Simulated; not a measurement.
A geometry optimisation was started from the structure below. AlCl2 (intended: SMILES [Cl][Al][Cl]), positions of Al1 and Cl2 exchanged.

```xyz
3

Al     1.1300     0.3311    -1.4585
Cl     0.4041    -0.0189     0.4271
Cl    -1.5340    -0.3121     1.0315
```
Charge 0, spin multiplicity 2.

Level of theory: r2SCAN0/def2-TZVP, unrestricted as run.

After 15 energy evaluations the energy has fallen by 103.5 kcal/mol and the intended bonds are there. Against the start: No longer counted as bonds: Cl2–Cl3 (2.05 → 3.60 Å). Newly counted as bonds: Al1–Cl3 (3.70 → 2.10 Å). The end point (C2v): minimum.

Final geometry:
Distances (Å): Al1–Cl2 2.095, Al1–Cl3 2.095; angles (°): Cl2–Al1–Cl3 118.6.

At the end point <S²> = 0.75. Bonds are judged by distance (1.2 times the sum of covalent radii, 1.32 for bridging hydrogen, 1.5 where pieces are held stiffly; atoms across a flat four-ring of two O, N, S or halogen bridges, and doubly bridged s-block atoms, are not joined).
